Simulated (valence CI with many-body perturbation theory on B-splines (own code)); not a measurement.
Results of a calculation; reference values are marked as such.
## Lr⁶⁴⁺: what the settings do

Method: configuration interaction combined with many-body perturbation theory (CI+MBPT): three valence electrons over a frozen Dirac-Fock core [Kr], radial functions for each j: 6 s, 6 p, 5 d, 5 f, 1 g, with the one-electron correlation potential Σ1 (screened to all orders), the two-electron term Σ2, the three-electron term Σ3, Breit, model QED; selected single and double excitations, second order for the rest, scaled by the run's own slope (own B-spline code, finite nucleus).

No measured spectrum was set against this ion. As an estimate, large intervals hold to a few tenths of a per cent, small ones and those within an open d or f shell to about a per cent. The list stops below the first excitations out of the core. Only levels of the ground parity were solved; by the run's estimate the other parity begins above the list, which can be wrong where configurations are misplaced.

The reference run has the lowest level (4d3/2^3) J=3/2 and an ionisation energy of 4449.45 eV. Its largest variational space holds 2284 state functions.

Levels are named by their leading jj configuration (3d3/2^4 stands for four electrons in 3d with j = 3/2), which in mixed levels can hold well under half, so a name can repeat and another be missing. Letters in brackets count levels of one name in rising energy.

Changed runs:
A. size limit of the variational space 10000 → 3000; second order for the rest on → off; three-electron term on → off
B. factor on the speed of light 1 → 100; QED terms on → off; scale of Σ2 1 → 0
C. size limit of the variational space 10000 → 1500; logarithmic knot step 0.27 → 0.4; second order for the rest on → off
D. correlating orbitals by l 3 3 3 3 1 → 0 0 0 0 0 (bad on purpose)

Excitation energies of the reference run in cm⁻¹, and shifts in cm⁻¹:

```
                    Level  Reference       A        C      D
(4d3/2^2 4d5/2) J=5/2 [a]     803152     -58     -1.1   -778
    (4d3/2^2 4d5/2) J=3/2     829901    -500     -4.5   -358
    (4d3/2^2 4d5/2) J=9/2     855220     -14     -8.2   -189
    (4d3/2^2 4d5/2) J=7/2     858464    +248     +0.9   -169
    (4d3/2^2 4d5/2) J=1/2     858689    -500     -9.3    +42
(4d3/2^2 4d5/2) J=5/2 [b]     981570    +470     +9.2  +1085
(4d3/2 4d5/2^2) J=7/2 [a]    1649670     -75      -12   -886
    (4d3/2 4d5/2^2) J=9/2    1677780    -117      -15   -620
    (4d3/2 4d5/2^2) J=3/2    1698610    +160      -13   -274
    (4d3/2 4d5/2^2) J=1/2    1714570    -341      -16   +107
(4d3/2 4d5/2^2) J=5/2 [a]    1714660    +390     -6.5   -208
   (4d3/2 4d5/2^2) J=11/2    1724840     +47      -15    -86
   Ionisation energy (eV)    4449.45  +0.026  -0.0085  -0.22
```

Run B ends with another lowest level, (4d3/2^2 4d5/2) J=3/2, and an ionisation energy of 4354.99 eV.

Run times: 5 timed runs behind this took 13 to 22 s of wall time each (median 20 s), on one thread of Intel Xeon 6975P-C (Granite Rapids). The hosts were shared, so the times are rough.
